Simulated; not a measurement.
All-electron atom: Md III in [Rn] 5f13. Method: scalar-relativistic Kohn-Sham, r2SCAN, spin-polarised, spherical densities, finite nucleus; open shells are filled with parallel spins first (spin-orbit coupling, left out, can overturn this in heavy ions); meta-GGA in the generalised Kohn-Sham scheme; Fermi nuclear charge, rms radius 5.89 fm (estimated from 0.836 A^(1/3) + 0.57 fm); computed with a radial shooting solver on a logarithmic mesh with Libxc functionals.

Normalised radial functions P(r) = r R(r), r in bohr:

r,5d down,6s down
0.0006661,0.0000,0.0731
0.001034,0.0001,0.0940
0.001593,0.0002,0.1167
0.002474,0.0005,0.1384
0.003841,0.0015,0.1503
0.005964,0.0047,0.1375
0.00926,0.0143,0.0801
0.01438,0.0414,-0.0340
0.02232,0.1103,-0.1716
0.03466,0.2560,-0.2105
0.05382,0.4688,-0.0050
0.08357,0.5485,0.2892
0.1287,0.1188,0.1060
0.1999,-0.6679,-0.4070
0.3103,-0.4822,0.0339
0.4819,0.8880,0.5928
0.7482,1.3203,-0.4205
1.162,0.5657,-1.0848
1.804,0.0872,-0.5457
2.801,0.0038,-0.0891
4.349,0.0000,-0.0034

5d down: eigenvalue -158.69 eV, 2 radial nodes at r = 0.138, 0.368 bohr, <r> = 0.730 bohr, 90 % of the charge inside 1.06 bohr. 6s down: eigenvalue -77.674 eV, 5 radial nodes at r = 0.0128, 0.0542, 0.140, 0.305, 0.651 bohr, <r> = 1.24 bohr, 90 % of the charge inside 1.76 bohr.

Time and hardware: the calculation behind this took 0.21 s of wall time on one thread (processor not recorded).
